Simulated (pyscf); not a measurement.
Structures and frequencies: ωB97X-D3(BJ)/def2-SVP in PySCF.

Question: How much does it cost (ΔH, 298 K, ωB97M-D3(BJ)/def2-TZVP) to split F–C(F)(SiH₃)–O–SiH₃ at its C–O bond into F–C•(F)–SiH₃ + •O–SiH₃?

Answer: C–O to F–C•(F)–SiH₃ + •O–SiH₃: 4.40 eV. The 7 functionals that were run give +4.14 (r²SCAN) to +4.55 eV (M06-2X). F–C(F)(SiH₃)–O–SiH₃ lies 1.27 eV over its isomer F–CH(F)–SiH₂–O–SiH₃, and others may lie lower still (electronic energy, ωB97M-D3(BJ)). •O–SiH₃ lies 1.08 eV over its isomer HO–SiH₂•, and others may lie lower still (electronic energy, ωB97M-D3(BJ)). Other isomers of F–C•(F)–SiH₃ were not searched in full and may lie lower.
